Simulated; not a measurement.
Geometry optimisation of C₂H₁₁N₄V, SMILES `C[N](C)[V](=[NH])([NH2])[NH2]`.

```yaml
crystal:
  periodic: [false, false, false]
  atoms:
    - {symbol: C, position_ang: [1.473310, 0.488580, 0.904020]}
    - {symbol: N, position_ang: [0.762850, -0.267120, -0.086410]}
    - {symbol: C, position_ang: [1.624230, -1.159140, -0.807770]}
    - {symbol: V, position_ang: [-0.954410, 0.079260, -0.158280]}
    - {symbol: N, position_ang: [-1.597520, -0.854140, -1.274100]}
    - {symbol: N, position_ang: [-1.257210, 1.756350, -0.678630]}
    - {symbol: N, position_ang: [-1.770620, -0.335160, 1.370270]}
    - {symbol: H, position_ang: [2.280530, 1.087520, 0.449240]}
    - {symbol: H, position_ang: [1.938100, -0.172250, 1.656010]}
    - {symbol: H, position_ang: [0.791150, 1.170470, 1.422170]}
    - {symbol: H, position_ang: [1.035040, -1.701560, -1.547690]}
    - {symbol: H, position_ang: [2.102810, -1.885030, -0.130350]}
    - {symbol: H, position_ang: [2.425290, -0.606500, -1.323950]}
    - {symbol: H, position_ang: [-2.056510, -1.430620, -1.978150]}
    - {symbol: H, position_ang: [-1.810180, 2.104310, -1.454980]}
    - {symbol: H, position_ang: [-0.905950, 2.547910, -0.143640]}
    - {symbol: H, position_ang: [-1.518040, 0.123420, 2.243260]}
    - {symbol: H, position_ang: [-2.562860, -0.946300, 1.539000]}
basis:
  gaussian: {orbitals: def2-TZVP}
hamiltonian: {xc: pbe0, dispersion: d4}
relax: {f_tol: 0.005, max_steps: 150}
```

```sh
$ dft run in.yaml --threads 3 --pin off --events-out ev --progress --plain --backend cuda
```

It prints (some lines left out):

```
Functional definition: PBE0
mean field -33890.21621841 eV, -1245.4424744129 hartree, gradient 1.8e-5 eV, S^2 0.000000; 0 other end points of the search recorded, 0 dependent functions left out
relax step   1: F+E_penalty+E_count = -33890.60780262 eV  Δ(F+E_penalty+E_count) = +0.000e0 eV  max|allowed force component| = 2.588e0 eV/Å  Δτ_max = 0.0000 Å  (38 SCF iters, accepted)
mean field -33890.47093793 eV, -1245.4518351825 hartree, gradient 1.1e-5 eV, S^2 0.000000; 0 other end points of the search recorded, 0 dependent functions left out
relax step   2: F+E_penalty+E_count = -33890.85416466 eV  Δ(F+E_penalty+E_count) = -2.464e-1 eV  max|allowed force component| = 9.543e-1 eV/Å  Δτ_max = 0.0492 Å  (39 SCF iters, accepted)
mean field -33890.51509809 eV, -1245.4534580387 hartree, gradient 9.4e-6 eV, S^2 0.000000; 0 other end points of the search recorded, 0 dependent functions left out
relax step   3: F+E_penalty+E_count = -33890.89430593 eV  Δ(F+E_penalty+E_count) = -4.014e-2 eV  max|allowed force component| = 1.589e-1 eV/Å  Δτ_max = 0.0338 Å  (39 SCF iters, accepted)
mean field -33890.51814715 eV, -1245.4535700895 hartree, gradient 8.2e-6 eV, S^2 0.000000; 0 other end points of the search recorded, 0 dependent functions left out
relax step   4: F+E_penalty+E_count = -33890.89698560 eV  Δ(F+E_penalty+E_count) = -2.680e-3 eV  max|allowed force component| = 5.164e-2 eV/Å  Δτ_max = 0.0161 Å  (40 SCF iters, accepted)
mean field -33890.52331536 eV, -1245.4537600178 hartree, gradient 9.3e-6 eV, S^2 0.000000; 0 other end points of the search recorded, 0 dependent functions left out
relax step   5: F+E_penalty+E_count = -33890.90240395 eV  Δ(F+E_penalty+E_count) = -5.418e-3 eV  max|allowed force component| = 1.566e-1 eV/Å  Δτ_max = 0.1381 Å  (43 SCF iters, accepted)
mean field -33890.52752173 eV, -1245.4539145988 hartree, gradient 1.3e-5 eV, S^2 0.000000; 0 other end points of the search recorded, 0 dependent functions left out
relax step   6: F+E_penalty+E_count = -33890.90650732 eV  Δ(F+E_penalty+E_count) = -4.103e-3 eV  max|allowed force component| = 1.227e-1 eV/Å  Δτ_max = 0.0546 Å  (39 SCF iters, accepted)
mean field -33890.53614142 eV, -1245.4542313668 hartree, gradient 9.6e-6 eV, S^2 0.000000; 0 other end points of the search recorded, 0 dependent functions left out
relax step   7: F+E_penalty+E_count = -33890.91607713 eV  Δ(F+E_penalty+E_count) = -9.570e-3 eV  max|allowed force component| = 1.908e-1 eV/Å  Δτ_max = 0.2000 Å  (45 SCF iters, accepted)
mean field -33890.49031124 eV, -1245.4525471385 hartree, gradient 9.1e-6 eV, S^2 0.000000; 0 other end points of the search recorded, 0 dependent functions left out
relax step   8: F+E_penalty+E_count = -33890.87336450 eV  Δ(F+E_penalty+E_count) = +4.271e-2 eV  max|allowed force component| = 7.886e-1 eV/Å  Δτ_max = 0.1999 Å  (46 SCF iters, rejected (line search))
mean field -33890.54793663 eV, -1245.4546648326 hartree, gradient 8.4e-6 eV, S^2 0.000000; 0 other end points of the search recorded, 0 dependent functions left out
relax step   9: F+E_penalty+E_count = -33890.92777630 eV  Δ(F+E_penalty+E_count) = -1.170e-2 eV  max|allowed force component| = 8.616e-2 eV/Å  Δτ_max = 0.0998 Å  (39 SCF iters, accepted)
mean field -33890.55600650 eV, -1245.4549613948 hartree, gradient 1.4e-5 eV, S^2 0.000000; 0 other end points of the search recorded, 0 dependent functions left out
relax step  10: F+E_penalty+E_count = -33890.93520091 eV  Δ(F+E_penalty+E_count) = -7.425e-3 eV  max|allowed force component| = 2.575e-1 eV/Å  Δτ_max = 0.0984 Å  (39 SCF iters, accepted)
mean field -33890.55973751 eV, -1245.4550985069 hartree, gradient 1.9e-5 eV, S^2 0.000000; 0 other end points of the search recorded, 0 dependent functions left out
relax step  11: F+E_penalty+E_count = -33890.93874477 eV  Δ(F+E_penalty+E_count) = -3.544e-3 eV  max|allowed force component| = 2.870e-1 eV/Å  Δτ_max = 0.0681 Å  (38 SCF iters, accepted)
mean field -33890.56253870 eV, -1245.4552014488 hartree, gradient 2.2e-5 eV, S^2 0.000000; 0 other end points of the search recorded, 0 dependent functions left out
relax step  12: F+E_penalty+E_count = -33890.94145247 eV  Δ(F+E_penalty+E_count) = -2.708e-3 eV  max|allowed force component| = 2.353e-1 eV/Å  Δτ_max = 0.0750 Å  (39 SCF iters, accepted)
mean field -33890.55998762 eV, -1245.4551076983 hartree, gradient 9.0e-6 eV, S^2 0.000000; 0 other end points of the search recorded, 0 dependent functions left out
relax step  13: F+E_penalty+E_count = -33890.93791828 eV  Δ(F+E_penalty+E_count) = +3.534e-3 eV  max|allowed force component| = 3.183e-1 eV/Å  Δτ_max = 0.1151 Å  (45 SCF iters, rejected (line search))
mean field -33890.56807699 eV, -1245.4554049774 hartree, gradient 2.6e-5 eV, S^2 0.000000; 0 other end points of the search recorded, 0 dependent functions left out
relax step  14: F+E_penalty+E_count = -33890.94711742 eV  Δ(F+E_penalty+E_count) = -5.665e-3 eV  max|allowed force component| = 1.218e-1 eV/Å  Δτ_max = 0.0575 Å  (38 SCF iters, accepted)
mean field -33890.57214376 eV, -1245.4555544283 hartree, gradient 1.2e-5 eV, S^2 0.000000; 0 other end points of the search recorded, 0 dependent functions left out
relax step  15: F+E_penalty+E_count = -33890.95065851 eV  Δ(F+E_penalty+E_count) = -3.541e-3 eV  max|allowed force component| = 2.038e-1 eV/Å  Δτ_max = 0.0981 Å  (39 SCF iters, accepted)
mean field -33890.57485111 eV, -1245.4556539217 hartree, gradient 1.5e-5 eV, S^2 0.000000; 0 other end points of the search recorded, 0 dependent functions left out
relax step  16: F+E_penalty+E_count = -33890.95324705 eV  Δ(F+E_penalty+E_count) = -2.589e-3 eV  max|allowed force component| = 1.942e-1 eV/Å  Δτ_max = 0.1500 Å  (43 SCF iters, accepted)
mean field -33890.58160866 eV, -1245.4559022569 hartree, gradient 1.9e-5 eV, S^2 0.000000; 0 other end points of the search recorded, 0 dependent functions left out
relax step  17: F+E_penalty+E_count = -33890.96014252 eV  Δ(F+E_penalty+E_count) = -6.895e-3 eV  max|allowed force component| = 1.804e-1 eV/Å  Δτ_max = 0.0571 Å  (39 SCF iters, accepted)
mean field -33890.57583374 eV, -1245.4556900325 hartree, gradient 1.1e-5 eV, S^2 0.000000; 0 other end points of the search recorded, 0 dependent functions left out
relax step  18: F+E_penalty+E_count = -33890.95422921 eV  Δ(F+E_penalty+E_count) = +5.913e-3 eV  max|allowed force component| = 2.088e-1 eV/Å  Δτ_max = 0.2000 Å  (45 SCF iters, rejected (line search))
mean field -33890.58747820 eV, -1245.4561179586 hartree, gradient 1.8e-5 eV, S^2 0.000000; 0 other end points of the search recorded, 0 dependent functions left out
relax step  19: F+E_penalty+E_count = -33890.96605178 eV  Δ(F+E_penalty+E_count) = -5.909e-3 eV  max|allowed force component| = 2.044e-1 eV/Å  Δτ_max = 0.0990 Å  (39 SCF iters, accepted)
mean field -33890.58870093 eV, -1245.4561628931 hartree, gradient 1.7e-5 eV, S^2 0.000000; 0 other end points of the search recorded, 0 dependent functions left out
relax step  20: F+E_penalty+E_count = -33890.96749825 eV  Δ(F+E_penalty+E_count) = -1.446e-3 eV  max|allowed force component| = 2.932e-1 eV/Å  Δτ_max = 0.1000 Å  (39 SCF iters, accepted)
mean field -33890.58515634 eV, -1245.4560326319 hartree, gradient 1.7e-5 eV, S^2 0.000000; 0 other end points of the search recorded, 0 dependent functions left out
relax step  21: F+E_penalty+E_count = -33890.96312835 eV  Δ(F+E_penalty+E_count) = +4.370e-3 eV  max|allowed force component| = 2.691e-1 eV/Å  Δτ_max = 0.1222 Å  (39 SCF iters, rejected (line search))
mean field -33890.59430801 eV, -1245.4563689495 hartree, gradient 2.4e-5 eV, S^2 0.000000; 0 other end points of the search recorded, 0 dependent functions left out
relax step  22: F+E_penalty+E_count = -33890.97288832 eV  Δ(F+E_penalty+E_count) = -5.390e-3 eV  max|allowed force component| = 8.433e-2 eV/Å  Δτ_max = 0.0597 Å  (38 SCF iters, accepted)
mean field -33890.59508023 eV, -1245.4563973282 hartree, gradient 1.2e-5 eV, S^2 0.000000; 0 other end points of the search recorded, 0 dependent functions left out
relax step  23: F+E_penalty+E_count = -33890.97351899 eV  Δ(F+E_penalty+E_count) = -6.307e-4 eV  max|allowed force component| = 6.499e-2 eV/Å  Δτ_max = 0.0359 Å  (39 SCF iters, accepted)
mean field -33890.59547507 eV, -1245.4564118383 hartree, gradient 9.8e-6 eV, S^2 0.000000; 0 other end points of the search recorded, 0 dependent functions left out
relax step  24: F+E_penalty+E_count = -33890.97393023 eV  Δ(F+E_penalty+E_count) = -4.112e-4 eV  max|allowed force component| = 3.390e-2 eV/Å  Δτ_max = 0.0194 Å  (40 SCF iters, accepted)
mean field -33890.59564172 eV, -1245.4564179624 hartree, gradient 1.0e-5 eV, S^2 0.000000; 0 other end points of the search recorded, 0 dependent functions left out
relax step  25: F+E_penalty+E_count = -33890.97417422 eV  Δ(F+E_penalty+E_count) = -2.440e-4 eV  max|allowed force component| = 1.317e-2 eV/Å  Δτ_max = 0.0241 Å  (39 SCF iters, accepted)
mean field -33890.59567139 eV, -1245.4564190528 hartree, gradient 9.6e-6 eV, S^2 0.000000; 0 other end points of the search recorded, 0 dependent functions left out
relax step  26: F+E_penalty+E_count = -33890.97421104 eV  Δ(F+E_penalty+E_count) = -3.682e-5 eV  max|allowed force component| = 4.501e-3 eV/Å  Δτ_max = 0.0154 Å  (40 SCF iters, accepted)
mean field -33890.59568702 eV, -1245.4564196271 hartree, gradient 9.5e-6 eV, S^2 0.000000; 0 other end points of the search recorded, 0 dependent functions left out
relax step  27: F+E_penalty+E_count = -33890.97422129 eV  Δ(F+E_penalty+E_count) = -1.026e-5 eV  max|allowed force component| = 6.424e-3 eV/Å  Δτ_max = 0.0056 Å  (40 SCF iters, accepted)
mean field -33890.59568973 eV, -1245.4564197269 hartree, gradient 9.5e-6 eV, S^2 0.000000; 0 other end points of the search recorded, 0 dependent functions left out
relax step  28: F+E_penalty+E_count = -33890.97422852 eV  Δ(F+E_penalty+E_count) = -7.222e-6 eV  max|allowed force component| = 5.659e-3 eV/Å  Δτ_max = 0.0027 Å  (41 SCF iters, accepted)
mean field -33890.59569266 eV, -1245.4564198346 hartree, gradient 9.5e-6 eV, S^2 0.000000; 0 other end points of the search recorded, 0 dependent functions left out
relax step  29: F+E_penalty+E_count = -33890.97423365 eV  Δ(F+E_penalty+E_count) = -5.139e-6 eV  max|allowed force component| = 4.548e-3 eV/Å  Δτ_max = 0.0019 Å  (41 SCF iters, accepted)
mean field -33890.59569266 eV, -1245.4564198346 hartree, gradient 9.5e-6 eV, S^2 0.000000; 1 other end points of the search recorded, 0 dependent functions left out
Total energy: -33890.97427515 eV, -1245.4703324843 hartree
Atom 0 at     1.496313     0.503259     0.947848 Å, force    -0.000017    -0.000895     0.000482 eV/Å
Atom 1 at     0.813994    -0.207793    -0.107776 Å, force    -0.000224    -0.000008     0.000081 eV/Å
Atom 2 at     1.661709    -1.142085    -0.797741 Å, force     0.000639     0.000089    -0.000414 eV/Å
Atom 3 at    -0.993890     0.029918    -0.186168 Å, force     0.000100    -0.001480    -0.001443 eV/Å
Atom 4 at    -1.564164    -1.015285    -1.295670 Å, force    -0.000474     0.004548     0.000098 eV/Å
Atom 5 at    -1.226350     1.846366    -0.555313 Å, force     0.000400    -0.000405     0.000699 eV/Å
Atom 6 at    -1.892675    -0.321254     1.384533 Å, force    -0.000330    -0.000188     0.000742 eV/Å
Atom 7 at     2.359164     1.055054     0.549715 Å, force    -0.000303     0.000087    -0.000190 eV/Å
Atom 8 at     1.863901    -0.182721     1.723628 Å, force     0.000257     0.000296     0.000184 eV/Å
Atom 9 at     0.832301     1.232560     1.418536 Å, force     0.000076     0.000046    -0.000113 eV/Å
Atom 10 at     1.091089    -1.671202    -1.557809 Å, force    -0.000126     0.000025    -0.000008 eV/Å
Atom 11 at     2.090199    -1.877818    -0.102010 Å, force     0.000017     0.000135     0.000189 eV/Å
Atom 12 at     2.501627    -0.622860    -1.280575 Å, force    -0.000188    -0.000236     0.000049 eV/Å
Atom 13 at    -2.054173    -1.284200    -2.139679 Å, force     0.000591    -0.002588     0.000832 eV/Å
Atom 14 at    -2.152608     2.249623    -0.599388 Å, force    -0.001010     0.000332    -0.000058 eV/Å
Atom 15 at    -0.611662     2.340242    -1.187453 Å, force     0.000541     0.000505    -0.000527 eV/Å
Atom 16 at    -1.687649     0.157282     2.250914 Å, force     0.000219    -0.000445    -0.000618 eV/Å
Atom 17 at    -2.527117    -1.089085     1.534429 Å, force    -0.000169     0.000181     0.000017 eV/Å
Dipole moment:     0.127742     0.075534     0.042631 e Å
```

Run time 64 s (3 threads of an AMD EPYC 7R13 on a shared host and a share of an NVIDIA H100 80 GB); peak host memory 0.98 GiB.
